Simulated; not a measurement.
Breaking the Al1–Br4 bond in AlBrFH (SMILES [F][AlH][Br]) (multiplicity 1 held, fragments rigid). Energies count from the point at 2.246 Å.
Geometry at that point (charge 0, multiplicity 1):
```xyz
4

Al     0.1426    -1.0219     0.6860
H     -0.7458    -2.2864     0.8733
F      1.5677    -0.9021     1.5014
Br    -0.4348     0.6768    -0.6658
```

R- and RO- levels are restricted; in cc, def2 and unpolarised 6-31G sets they are followed outwards from rest. U- levels take the lowest unrestricted solution at each point, which mixes spins at long bonds. Active spaces are followed from a long bond inwards. Levels need not reach the same state.

Correlated levels freeze the cores. Filled d and f shells under p-block atoms count as core.

Codes used: unnamed code (Gaussian basis) for Hartree–Fock, density functionals and correlated methods. Each number belongs to the level named beside it.

One of these levels gives 62.05 kcal/mol for the energy at R = 7.189 Å. Which?
(A) R-HF/def2-SVP
(B) U-MP2/def2-SVP
(C) R-CCSD(T)/def2-SVP
(D) CASSCF(6,4)/def2-SVP

C, R-CCSD(T)/def2-SVP. The others give 164.92 (R-HF/def2-SVP), 105.22 (U-MP2/def2-SVP), 93.52 (CASSCF(6,4)/def2-SVP). At this long bond the triples correction of restricted CCSD(T) overshoots and pulls the energy far below that of unrestricted CCSD(T), so 62.05 kcal/mol is a failure of the method and not the bond's true energy.

Doubts at one or more of the structures used: a restricted determinant that unrestricted orbitals would lower (R-HF/def2-SVP, R-CCSD(T)/def2-SVP); a spin-contaminated determinant (U-MP2/def2-SVP); other coupled-cluster roots lie near (R-CCSD(T)/def2-SVP); T1 above 0.05 (R-CCSD(T)/def2-SVP); active orbitals that take no part (CASSCF(6,4)/def2-SVP).

The program is a first-principles code.
